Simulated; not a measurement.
Species: No LXXIV. Configuration: [Ar] 3d10 4s1 (the NIST ground configuration).

Calculated with a radial shooting solver on a logarithmic mesh with Libxc functionals: Dirac Kohn-Sham, PBE, spin-unpolarised, spherical densities, point nucleus.

Energy parts (eV):
part                       energy
total                  -860782.05
kinetic                1170707.92
electron-nucleus      -2140284.52
Hartree                 119168.30
exchange-correlation    -10373.75

Orbitals (lengths in bohr, moments of r in powers of bohr):
orbital  occ.  eigenvalue (eV)  <1/r>
1s1/2       2        -155190.5  151.4
2s1/2       2        -34244.89  39.33
2p1/2       2        -33301.02  39.09
2p3/2       4        -26761.50  25.79
3s1/2       2        -12380.97  14.36
3p1/2       2        -11973.78  14.20
3p3/2       4        -10353.66  10.66
3d3/2       4        -9776.899  10.53
3d5/2       6        -9464.349  9.902
4s1/2       1        -6196.232  6.940

The highest occupied level is 4s1/2 at -6196.2 eV. The density falls to 0.001 e/bohr^3 at r = 0.59 bohr. For comparison, the ionisation energy in NIST's Atomic Spectra Database is 6210 eV (theoretical). In exact Kohn-Sham theory the highest level is minus the ionisation energy, but local and semilocal functionals leave it too shallow, through self-interaction and a potential that decays too fast; potentials with the right tail come closer. Summed over all electrons, <r^2> = 0.3969 bohr^2, which gives a Langevin (diamagnetic) susceptibility term of -0.314 x 10^-6 cm^3/mol.

Beside tabulated values, note that spin-unpolarised runs miss the spin-polarisation part of the exchange energy of open shells.

Run time: the calculation behind this took 0.1 s of wall time on one thread (processor not recorded).
